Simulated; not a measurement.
Reaction (ligand exchange at the Al–C bond): `C[CH2][AlH][Br]` + NH₃ → `[NH2][AlH][Br]` + `CC`

Computed with an electronic-structure code on PBE0-D4/def2-TZVP structures; ΔE is electronic, products minus reactants. CCSD(T)/CBS is the MP2 limit (def2-TZVPP, def2-QZVPP) plus CCSD(T) − MP2 in def2-TZVPP, frozen cores. This one scheme is used for every species. DFT in def2-TZVPP. For Br outer-core shells are correlated without core-valence functions, which leaves a few kJ/mol of doubt a bond. Scalar relativity is left out up to krypton. Each species was taken in one conformer, which may not be the lowest.

Is it downhill or uphill in electronic energy at CCSD(T)/CBS, and by how much? (Estimate.)

The calculation gave: Downhill: ΔE = -107.0 kJ/mol.

What do these levels give: CAM-B3LYP-D4, PBE-QIDH, revPBE, PBE0, HF/def2-SVP, CCSD/def2-SVP? (Estimate.)

Computed: CAM-B3LYP-D4 -113.2, PBE-QIDH -108.1, revPBE -103.3, PBE0 -105.4, HF/def2-SVP -121.9, CCSD/def2-SVP -115.4 kJ/mol.

What do rigid-rotor, harmonic-oscillator terms from PBE0-D4/def2-TZVP frequencies (298.15 K, 1 bar) make of the CCSD(T)/CBS value? (Best estimate.)

Computed: ΔZPE = +4.3 kJ/mol, ΔH = -105.6 kJ/mol, ΔS = -13 J/(mol·K), ΔG = -101.8 kJ/mol. Modes under 50 cm⁻¹ make the entropy rough.

Largest T1 diagnostic among the species: 0.008.

From BLYP to BHLYP (50 % exact exchange), in def2-TZVPP and without D4, ΔE moves by −4.6 kJ/mol. In def2-TZVPP, CCSD(T) changes the Hartree–Fock value by +13.8 kJ/mol (the triples alone add +2.1 kJ/mol) and MP2 changes it by +12.5 kJ/mol.

Wall times of runs on species here (4 to 10 atoms): PBE0-D4/def2-TZVPP single point (4 runs), 0.46 to 3 s each on 2 to 4 threads; B3LYP-D4/def2-TZVPP single point (4 runs), 0.83 to 3.8 s each on 2 to 4 threads; MP2/def2-QZVPP single point (2 runs), 12 to 16 s each on 2 to 4 threads; CCSD(T)/def2-QZVPP single point (2 runs), 10 s to 4.8 min each on 2 threads. The processor was AMD EPYC 7R13 (where recorded). Some hosts were shared with other jobs. The program was a development build.
